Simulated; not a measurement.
Rn4+, 82 electrons, occupied as [Hg] 6p2.

All-electron calculation, Dirac Kohn-Sham, BLYP, spin-unpolarised, spherical densities, point nucleus; open shells fill j = l - 1/2 first. Program: a radial shooting solver on a logarithmic mesh with Libxc functionals.

Energy parts (hartree):
| part | energy |
|---|---|
| total | -23619.0168 |
| kinetic | 28041.1144 |
| electron-nucleus | -60099.8422 |
| Hartree | 8863.9541 |
| exchange-correlation | -424.2432 |

Orbitals (lengths in bohr, moments of r in powers of bohr):
orbital  occ.  eigenvalue (hartree)       <r^4>      <r>      <r^2>
1s1/2       2             -3620.071   2.778e-07  0.01503  0.0003148
2s1/2       2             -659.8216  0.00003898  0.06248   0.004692
2p1/2       2             -634.7456  0.00002274  0.05102   0.003277
2p3/2       4             -533.5938  0.00003891  0.06045   0.004452
3s1/2       2             -162.9605    0.001397   0.1625    0.03036
3p1/2       2             -151.6210    0.001201   0.1532    0.02747
3p3/2       4             -128.7424    0.001780   0.1703    0.03371
3d3/2       4             -110.4001    0.001149   0.1475    0.02553
3d5/2       6             -105.6123    0.001290   0.1526    0.02721
4s1/2       2             -40.02192     0.02963   0.3564     0.1435
4p1/2       2             -35.03117     0.03080   0.3563     0.1446
4p3/2       4             -29.27877     0.04454   0.3915     0.1742
4d3/2       4             -21.22210     0.04927   0.3924     0.1777
4d5/2       6             -20.15100     0.05480   0.4034     0.1875
4f5/2       6              -9.63306     0.07004   0.4043     0.1936
4f7/2       8              -9.37417     0.07398   0.4101     0.1991
5s1/2       2              -8.93294      0.6207   0.7688     0.6614
5p1/2       2              -7.12436      0.7917   0.8105     0.7388
5p3/2       4              -5.91699       1.175   0.8942     0.8990
5d3/2       4              -3.32543       2.466    1.049      1.257
5d5/2       6              -3.16048       2.794    1.082      1.337
6s1/2       2              -2.23900       16.63    1.753      3.422
6p1/2       2              -1.75898       26.91    1.967      4.322
6p3/2       0              -1.56818       38.91    2.163      5.218

The highest occupied level is 6p1/2 at -47.864 eV. For comparison, the ionisation energy in NIST's Atomic Spectra Database is 53 eV (theoretical). In exact Kohn-Sham theory the highest level is minus the ionisation energy, but local and semilocal functionals leave it too shallow, through self-interaction and a potential that decays too fast; potentials with the right tail come closer.

Beside tabulated values, note that spin-unpolarised runs miss the spin-polarisation part of the exchange energy of open shells.

Cost: the calculation behind this took 0.21 s of wall time on one thread (processor not recorded).
